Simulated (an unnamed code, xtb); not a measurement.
Breaking the Al1–H2 bond in AlH2I (SMILES [AlH2][I]) (multiplicity 1 held, fragments rigid). Energies count from the point at 1.571 Å.
Geometry at that point (charge 0, multiplicity 1):
```xyz
4

Al    -1.02949    -1.59301     0.26750
H     -0.51933    -2.62382     1.33719
H     -2.32698    -1.78051    -0.59761
I      0.30622     0.47384    -0.07957
```

| level | energy at R = 5.026 Å (eV) | cost |
|---|---|---|
| GFN2-xTB | 4.795 | - |
| R-HF/def2-SVP | 6.921 | - |
| U-HF/def2-SVP | 2.915 | - |
| R-MP2/def2-SVP | 4.900 | - |
| U-MP2/def2-SVP | 3.474 | - |
| R-SCS-MP2/def2-SVP | 4.561 | - |
| U-SCS-MP2/def2-SVP | 3.588 | - |
| R-CCSD/def2-SVP | 3.913 | - |
| U-CCSD/def2-SVP | 3.603 | - |
| R-CCSD(T)/def2-SVP | 3.299 | - |
| U-CCSD(T)/def2-SVP | 3.600 | - |
| R-CCSDT/def2-SVP | 3.612 | - |
| R-CCSDT(Q)/def2-SVP | 3.587 | - |
| CASSCF(2,2)/def2-SVP | 3.317 | - |
| SC-NEVPT2 on CASSCF(2,2)/def2-SVP | 3.461 | ×1 |
| FIC-NEVPT4(SD) on CASSCF(2,2)/def2-SVP | 3.586 | ×1 |
| FIC-MRCISD on CASSCF(2,2)/def2-SVP | 3.587 | - |
| FIC-MRCISD+Q on CASSCF(2,2)/def2-SVP | 3.606 | ×1 |

The rows run from 2.915 (U-HF/def2-SVP) to 6.921 eV (R-HF/def2-SVP). In def2-SVP the value moves U-HF 2.915, U-MP2 3.474, U-CCSD 3.603, U-CCSD(T) 3.600, a shift of 0.685 from U-HF to U-CCSD(T). At this length R-CCSD (3.913 eV) ends too high and R-CCSD(T) (3.299 eV) too low beside R-CCSDT(Q), U-CCSD(T) and FIC-MRCISD+Q (3.587 to 3.606 eV), which is a failure of these two methods on a closed-shell reference at a broken bond and not the bond's true energy.

Restricted levels (R-, RO-) in cc, def2 and unpolarised 6-31G sets keep to the state of the molecule at rest. U- levels take the lowest unrestricted solution at each point, which mixes spins at long bonds. Active spaces are followed from a long bond inwards. Curves can end on different states.

Correlated levels freeze the cores. Filled d and f shells under p-block atoms count as core.

Doubts at one or more of the structures used: a restricted determinant that unrestricted orbitals would lower (R-HF/def2-SVP, R-MP2/def2-SVP, R-SCS-MP2/def2-SVP, R-CCSD/def2-SVP, R-CCSD(T)/def2-SVP, R-CCSDT/def2-SVP, R-CCSDT(Q)/def2-SVP); a spin-contaminated determinant (U-HF/def2-SVP, U-MP2/def2-SVP, U-SCS-MP2/def2-SVP, U-CCSD/def2-SVP, U-CCSD(T)/def2-SVP); other coupled-cluster roots lie near (R-CCSD/def2-SVP, R-CCSD(T)/def2-SVP, R-CCSDT/def2-SVP, R-CCSDT(Q)/def2-SVP); T1 above 0.05 (R-CCSD/def2-SVP, R-CCSD(T)/def2-SVP, R-CCSDT/def2-SVP, R-CCSDT(Q)/def2-SVP).

Run with the unnamed code (Gaussian basis) for Hartree–Fock, density functionals and correlated methods; xtb for the GFN methods. Values without a source in brackets are computed. In def2 rows elements past Kr take small-core potentials, without spin–orbit coupling. The GFN methods have no spin term and hold the electronic entropy of 300 K.

Costs are rough ratios of core time to SC-NEVPT2 on CASSCF(2,2)/def2-SVP (about 1.9 s over the structures, on one shared machine); a dash marks a level with no comparable run of its own.

The unnamed code is an electronic-structure program.
